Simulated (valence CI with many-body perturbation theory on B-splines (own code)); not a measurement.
The numbers below are computed, except where a source is named.
No97+ in three bases

Method: relativistic CI+MBPT: three valence electrons over a frozen Dirac-Fock core [He], radial functions for each j: 9 s, 9 p, 8 d, 6 f, 3 g, 1 h, with the one-electron correlation potential Σ1, the two-electron term Σ2, the three-electron term Σ3, Breit, model QED; selected CI, second order for the rest, scaled by the run's own slope (own B-spline code, finite nucleus).

The last digits are not significant, and no measured levels were compared; by estimate large intervals hold to a few tenths of a per cent, small ones and those within an open d or f shell to about a per cent.

The reference run has the lowest level (2s^2 2p1/2) J=1/2 and an ionisation energy of 41189.0 eV. Its largest variational space holds 8420 state functions.

Levels are named by their leading jj configuration (3d3/2^4 stands for four electrons in 3d with j = 3/2), which in mixed levels can hold well under half, so a name can repeat and another be missing. Letters in brackets count levels of one name in rising energy.

Changed runs:
A. basis 6 s, 6 p, 5 d, 3 f, 1 g
B. basis 5 s, 5 p, 4 d, 2 f

Excitation energies of the reference run in × 10³ cm⁻¹, and shifts in cm⁻¹:

| Level | Reference | A | B |
| --- | --- | --- | --- |
| (2s 2p1/2^2) J=1/2 | 3917.7 | -791 | -1353 |
| (2s^2 2p3/2) J=3/2 | 55531 | +352 | +171 |
| (2s 2p1/2 2p3/2) J=3/2 [a] | 58260 | -430 | -1233 |
| (2s 2p1/2 2p3/2) J=5/2 | 58588 | +325 | -52 |
| (2s 2p1/2 2p3/2) J=3/2 [b] | 59610 | +100 | -105 |
| (2s 2p1/2 2p3/2) J=1/2 | 59635 | +32 | -403 |
| (2p1/2^2 2p3/2) J=3/2 | 63575 | -1114 | -1946 |
| (2s 2p3/2^2) J=5/2 | 113973 | +156 | -596 |
| (2s 2p3/2^2) J=1/2 | 115393 | -78 | -629 |
| (2s 2p3/2^2) J=3/2 | 115404 | +193 | -211 |
| (2p1/2 2p3/2^2) J=3/2 | 118418 | -604 | -1595 |
| (2p1/2 2p3/2^2) J=5/2 | 118550 | -221 | -799 |
| Ionisation energy (eV) | 41189.0 | +0.056 | -0.02 |

Run times: 3 timed runs behind this took 4.1 to 10 s of wall time each, on one thread of Arm Neoverse V1. The hosts were shared with other jobs, which can slow a run.
